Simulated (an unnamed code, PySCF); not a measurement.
Ga(H)(Me)2(OH2) (C2H9GaO), SMILES O.[CH3][GaH][CH3] (of its parts, which are bonded in the computed structure), neutral, multiplicity 1. Atoms are numbered in the order given.

```xyz
13

Ga    -0.2518     0.2046     0.2119
H     -1.2763    -0.0521     1.4062
C      1.6611     0.5497     0.6864
H      2.0001    -0.0378     1.5565
H      1.7960     1.6130     0.9491
H      2.3374     0.3440    -0.1612
C     -0.9407     0.7946    -1.5570
H     -1.2070     1.8650    -1.5232
H     -1.8463     0.2395    -1.8495
H     -0.1827     0.6658    -2.3466
O      0.0488    -1.9770    -0.1762
H     -0.5118    -2.4693     0.4418
H      0.9603    -2.1977     0.0682
```

The structure is a stationary point at B3LYP-D3(BJ)/def2-SVP. The structure was generated by enumeration; whether it is a known compound was not checked.

Two levels are set side by side: PBE-D3(BJ)/def2-SVP (unnamed code) and B3LYP-D3(BJ)/def2-SVP (unnamed code). Each level has its own optimised geometry; the coordinates shown are those of the second. Frequencies come from the Hessian of PySCF at each geometry. Differences are taken from unrounded values.

```tsv
quantity	B3LYP-D3(BJ)
mean bond length (Å)	1.365
bond Ga1–C3 (Å)	2.001
bond Ga1–C7 (Å)	1.988
bond Ga1–O11 (Å)	2.236
bond Ga1–H2 (Å)	1.594
bond C3–H4 (Å)	1.103
bond C3–H5 (Å)	1.104
bond C3–H6 (Å)	1.104
bond C7–H8 (Å)	1.103
bond C7–H9 (Å)	1.102
bond C7–H10 (Å)	1.102
bond O11–H12 (Å)	0.969
bond O11–H13 (Å)	0.969
highest harmonic wavenumber (cm⁻¹)	3872
mean harmonic wavenumber (cm⁻¹)	1354
zero-point energy (kcal/mol)	63.86
```

What does PBE-D3(BJ) give, and how far is it from B3LYP-D3(BJ)? (The exact figures need the calculation; the answer reports its results.)


```json
[
 {"quantity": "mean bond length (Å)", "PBE-D3(BJ)": "1.371", "PBE-D3(BJ) minus B3LYP-D3(BJ)": "0.006"},
 {"quantity": "bond Ga1–C3 (Å)", "PBE-D3(BJ)": "2.002", "PBE-D3(BJ) minus B3LYP-D3(BJ)": "0.001"},
 {"quantity": "bond Ga1–C7 (Å)", "PBE-D3(BJ)": "1.987", "PBE-D3(BJ) minus B3LYP-D3(BJ)": "-0.001"},
 {"quantity": "bond Ga1–O11 (Å)", "PBE-D3(BJ)": "2.245", "PBE-D3(BJ) minus B3LYP-D3(BJ)": "0.009"},
 {"quantity": "bond Ga1–H2 (Å)", "PBE-D3(BJ)": "1.603", "PBE-D3(BJ) minus B3LYP-D3(BJ)": "0.009"},
 {"quantity": "bond C3–H4 (Å)", "PBE-D3(BJ)": "1.110", "PBE-D3(BJ) minus B3LYP-D3(BJ)": "0.007"},
 {"quantity": "bond C3–H5 (Å)", "PBE-D3(BJ)": "1.111", "PBE-D3(BJ) minus B3LYP-D3(BJ)": "0.007"},
 {"quantity": "bond C3–H6 (Å)", "PBE-D3(BJ)": "1.111", "PBE-D3(BJ) minus B3LYP-D3(BJ)": "0.007"},
 {"quantity": "bond C7–H8 (Å)", "PBE-D3(BJ)": "1.110", "PBE-D3(BJ) minus B3LYP-D3(BJ)": "0.007"},
 {"quantity": "bond C7–H9 (Å)", "PBE-D3(BJ)": "1.109", "PBE-D3(BJ) minus B3LYP-D3(BJ)": "0.007"},
 {"quantity": "bond C7–H10 (Å)", "PBE-D3(BJ)": "1.109", "PBE-D3(BJ) minus B3LYP-D3(BJ)": "0.007"},
 {"quantity": "bond O11–H12 (Å)", "PBE-D3(BJ)": "0.977", "PBE-D3(BJ) minus B3LYP-D3(BJ)": "0.009"},
 {"quantity": "bond O11–H13 (Å)", "PBE-D3(BJ)": "0.978", "PBE-D3(BJ) minus B3LYP-D3(BJ)": "0.009"},
 {"quantity": "highest harmonic wavenumber (cm⁻¹)", "PBE-D3(BJ)": "3765", "PBE-D3(BJ) minus B3LYP-D3(BJ)": "-107"},
 {"quantity": "mean harmonic wavenumber (cm⁻¹)", "PBE-D3(BJ)": "1323", "PBE-D3(BJ) minus B3LYP-D3(BJ)": "-31"},
 {"quantity": "zero-point energy (kcal/mol)", "PBE-D3(BJ)": "62.40", "PBE-D3(BJ) minus B3LYP-D3(BJ)": "-1.46"}
]
```

Exact exchange shortens and stiffens bonds; PBE has none. Differences between two approximate levels are no errors against the true value.
